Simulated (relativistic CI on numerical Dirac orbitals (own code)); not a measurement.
## One change at a time: Fm XLII

Base calculation: Dirac-Coulomb-Breit CI, KLI orbitals optimised for each configuration, model QED (radiative potential, 1s self-energy scaled to tabulated hydrogen-like ionisation energies), unscaled Slater integrals.

Configurations in the expansion (outside the closed core [Ar] 3d10): 4s²4p⁶4d¹⁰4f¹³, 4s²4p⁶4d⁹4f¹⁴, 4s²4p⁶4d¹⁰4f¹²5s, 4s²4p⁶4d¹⁰4f¹¹5s², 4s²4p⁶4d¹⁰4f¹²5p, 4s²4p⁵4d¹⁰4f¹⁴, 4s²4p⁶4d¹⁰4f¹¹5s5p, 4s²4p⁶4d¹⁰4f¹²5d, 4s²4p⁶4d¹⁰4f¹¹5p², 4s²4p⁶4d¹⁰4f¹¹5s5d, 4s²4p⁶4d⁹4f¹²5s², 4s4p⁶4d¹⁰4f¹⁴, 4s²4p⁶4d⁸4f¹⁴5s, 4s²4p⁶4d⁹4f¹³5p, 4s²4p⁶4d¹⁰4f¹²6s, 4s²4p⁶4d¹⁰4f¹²5g. Levels of other configurations are missing.

The lowest level and the first level of each name with at least 55 % of one term (blank where a level has no safe partner in the second run):

```tsv
Level	Base (cm⁻¹)	Shift (cm⁻¹)
4s²4p⁶4d¹⁰4f¹³ ²F°7/2	0	0
4s²4p⁶4d¹⁰4f¹³ ²F°5/2	156976	+7
4s²4p⁶4d¹⁰4f¹²5s ⁴H13/2	2231844	+2755
4s²4p⁶4d¹⁰4f¹²5s ²H11/2	2246495	+3123
4s²4p⁶4d¹⁰4f¹²5s ⁴F9/2	2249050	+3979
4s²4p⁶4d¹⁰4f¹²5s ⁴H9/2	2389147	+3312
4s²4p⁶4d¹⁰4f¹²5s ⁴H11/2	2389419	+2536
4s²4p⁶4d¹⁰4f¹²5s ⁴F7/2	2403932	+4160
4s²4p⁶4d¹⁰4f¹²5s ⁴F5/2	2413793	+4355
4s²4p⁶4d¹⁰4f¹²5s ⁴P5/2	2458855	+5690
4s²4p⁶4d¹⁰4f¹²5s ²I13/2	2473378	+2986
4s²4p⁶4d¹⁰4f¹²5s ²I11/2	2474272	+3746
4s²4p⁶4d¹⁰4f¹²5s ⁴P3/2	2490329	+6900
4s²4p⁶4d¹⁰4f¹²5s ²P1/2	2500847	+6699
```

At this charge energies of transitions that change n are usually good to better than 1 %, and those within a shell (Δn = 0) to a few per cent.

Q: One thing was changed in a second run, which moved the levels as shown. Which?
A. valence Slater integrals scaled by 0.9
B. configuration mixing switched off
C. Breit term removed
D. QED terms removed

A: B. Configuration mixing switched off. Without mixing, levels that were pushed by configurations of the same parity and J return to their single-configuration places.

LS names give the leading component of a level, which can be under half, so a name can repeat, a term be missing and a line seem to break the LS rules.

Two timed runs behind this took 3.1 s of wall time each, on one thread (processor not recorded).
